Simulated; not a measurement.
Values are calculated unless marked as measured or tabulated.
Problem. Coulomb parameter of the 5f shell of the einsteinium ion Es+ in the model configuration [Rn] 5f9 6d2 7s1, as a second difference U = [E(n + 0.25) + E(n - 0.25) - 2 E(n)] / (0.25)^2 with all orbitals relaxed. "Bare": the charge of the atom changes with n. "Screened": the 6d shell takes up the change at fixed total charge, which measures U(5f,5f) + U(6d,6d) - 2 U(5f,6d). Level of theory: scalar-relativistic Kohn-Sham, PBE, spin-unpolarised, spherical densities, finite nucleus; Fermi nuclear charge, rms radius 5.85 fm (estimated from 0.836 A^(1/3) + 0.57 fm) (a radial shooting solver on a logarithmic mesh with Libxc functionals). Estimate both.

Solution. U(bare) = 13.266 eV, U(screened by 6d) = 3.342 eV, against the Slater integral F0(5f,5f) = 23.173 eV with frozen orbitals.

Run times: 5 timed runs behind this took 0.15 to 0.16 s of wall time each (median 0.15 s), on one thread (processor not recorded).
